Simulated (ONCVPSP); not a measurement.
**Building the ONCV potential for technetium (Tc) (PBEsol, scalar-relativistic).**

The input file (ONCVPSP 4.0.1):

```
# ATOM AND REFERENCE CONFIGURATION
# atsym  z   nc   nv     iexc    psfile
  Tc 43.00    8    2  -116133      upf
#
#   n    l    f
    1    0    2.00
    2    0    2.00
    2    1    6.00
    3    0    2.00
    3    1    6.00
    3    2   10.00
    4    0    2.00
    4    1    6.00
    4    2    5.00
    5    0    1.00
#
# PSEUDOPOTENTIAL AND OPTIMIZATION
# lmax
    2
#
#   l,   rc,      ep,       ncon, nbas, qcut
    0    2.15    0.00    5    9    2.90
    1    2.00    0.17    4    8    4.70
    2    1.40    0.00    4    7    7.30
#
# LOCAL POTENTIAL
# lloc, lpopt,  rc(5),   dvloc0
    4    5    1.40    0.00
#
# VANDERBILT-KLEINMAN-BYLANDER PROJECTORs
# l, nproj, debl
    0    2    2.00
    1    1    2.50
    2    2    1.20
#
# MODEL CORE CHARGE
# icmod, fcfact, rcfact
    0    0.00    0.00
#
# LOG DERIVATIVE ANALYSIS
# epsh1, epsh2, depsh
   -2.00    5.00    0.02
#
# OUTPUT GRID
# rlmax, drl
    6.00    0.01
#
# TEST CONFIGURATIONS
# ncnf
    4
# nvcnf
#   n    l    f
    2
    4    2    5.00
    5    0    2.00
#
    2
    4    2    5.00
    5    0    0.00
#
    2
    4    2    4.00
    5    0    0.00
#
    3
    4    2    4.00
    5    0    2.00
    5    1    1.00
#
```

Command:

```bash
oncvpsp.x < Tc.dat > Tc.out
```

The program printed (shortened: citation, most of the input echo, consistency checks and plot data are left out):

```
ONCVPSP  (Optimized Norm-Conservinng Vanderbilt PSeudopotential)
scalar-relativistic version 4.0.1

#   n    l    f        energy (Ha)
    1    0    2.00    -7.6672302E+02
    2    0    2.00    -1.0963393E+02
    2    1    6.00    -9.8169809E+01
    3    0    2.00    -1.9316259E+01
    3    1    6.00    -1.5553735E+01
    3    2   10.00    -9.4600178E+00
    4    0    2.00    -2.9728226E+00
    4    1    6.00    -1.9437856E+00
    4    2    5.00    -5.1876032E-01
    5    0    1.00    -4.2007012E-01

Reference configufation results
  iterations    24
  all-electron total energy (Ha)   -4.28304194D+03

Begin loop to  construct optimized pseudo wave functions
and semi-local pseudopoentials for all angular momenta

   Wellstate for l =  0  n =  7
     eigenvalue =   1.5799
     asymptotic potential =   2.0799
     half-point radius =  4.4749

Calculating optimized projector #   1

 for l=   0

    Fraction of norm inside rc  0.189878
    Optimizing pswf for qcut=   2.89 a_B^-1,  ecut=   4.18 Ha

optimize: ERROR ps0norm > uunorm, code will stop
```

The run stopped because the continuity conditions at rc already need more norm inside rc than the all-electron wave has, so norm conservation cannot be met.

The run took about 0.28 s on one core of a shared server CPU.
